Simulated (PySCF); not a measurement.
Here is a job for PySCF on trifluoroacetic acid in a triplet state. This is an excited state: the molecule's ground state is a closed-shell singlet.
```python
from pyscf import gto, scf, dft

mol = gto.M(
    atom='''
O     1.65790534   -0.88270612   -0.07220064
C     0.98936800    0.25369855   -0.36291891
O     1.22640711    1.42611907    0.05638304
C    -0.59071777   -0.06640763   -0.02476285
F    -0.78362860   -0.22649549    1.28232619
F    -1.35925859    0.90600159   -0.46203374
F    -0.91655170   -1.18974048   -0.63825805
H     2.06854888   -0.87893974    0.81432182
''',
    basis='3-21g',
    spin=2,
    verbose=5,
)

mf = dft.UKS(mol)
mf.xc = 'm06l'
mf.kernel()
mf.analyze()
```

Task: Estimate the dipole moment that M06L/3-21G run with PySCF returns for this input.

Result: 2.19 D

Task: What is the computed number of basis functions (M06L/3-21G)?

Result: 65

Task: Estimate the energy of the highest occupied spin-up orbital that M06L/3-21G returns for this input.

Result: -3.95 eV

These values belong to the state on which the SCF converged, which isn't shown to be the lowest triplet.
